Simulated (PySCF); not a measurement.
# Te(OMe)4: computed shieldings and shifts

Te(OMe)4, C4H12O4Te, point group C1.

Bonds: Te1-O2, Te1-O7, Te1-O12, Te1-O17, O2-C3, O7-C8, O12-C13, O17-C18. C3 carries H4, H5, H6; C8 carries H9, H10, H11; C13 carries H14, H15, H16; C18 carries H19, H20, H21.

GIAO calculations in PySCF 2.14 on the PBE0-D3(BJ)/def2-SVP structure: isolated species, scalar relativity only through the core potential, equivalent atoms averaged; basis pcSseg-1 (def2-TZVP on Te).

(1) Give the isotropic shieldings (ppm) with KT2, PBE0.

(2) And the chemical shifts, against references computed in the same way?

(3) Which part of the shielding of O2/O7/O12/O17 depends on the functional?

Answers

(1) 
| atoms | environment | KT2 | PBE0 |
| --- | --- | --- | --- |
| O2/O7/O12/O17 | oxygen bonded to C, Te | 170.4 | 196.9 |
| C3/C8/C13/C18 | carbon bonded to O, 3 H | 131.9 | 133.7 |
| H4/H5/H6/H9/H10/H11/H14/H15/H16/H19/H20/H21 | hydrogen on a carbon bonded to O | 27.45 | 27.65 |
| HOMO–LUMO gap (eV) | – | 3.58 | 5.69 |

(2) 
```
                                      atoms  nucleus, reference    KT2   PBE0
                              O2/O7/O12/O17            17O, H2O  160.3  137.6
                              C3/C8/C13/C18            13C, TMS   51.3   50.7
H4/H5/H6/H9/H10/H11/H14/H15/H16/H19/H20/H21             1H, TMS   3.73   3.62
```

(3) Diamagnetic: KT2 400, PBE0 399 ppm; paramagnetic: KT2 -229, PBE0 -202 ppm. The diamagnetic part, set mainly by inner electrons, hardly moves; the paramagnetic part goes with low-lying magnetically allowed excitations and carries the spread.

Te is described by an effective core potential, so it has no shielding of its own here; spin–orbit effects on the atoms bonded to it, which can be large, are absent, and the values of these neighbours are rough. The averaged O atoms aren't alike in the static structure (σ from 152 to 186 ppm); the average presumes fast exchange among these sites. Experimental scales use liquid or dissolved standards, which lie at an offset from isolated H2O (liquid H2O: subtract about 36 ppm).

Wall-clock times with 21 atoms in the input: PBE0/pcSseg-1 Te:def2-TZVP NMR shielding, 3.5 min; KT2/pcSseg-1 Te:def2-TZVP NMR shielding, 4.2 min. They ran on one thread of Intel Xeon at 2.5 GHz. This isn't a like-for-like benchmark. The hosts were shared with other jobs, which can slow a run.
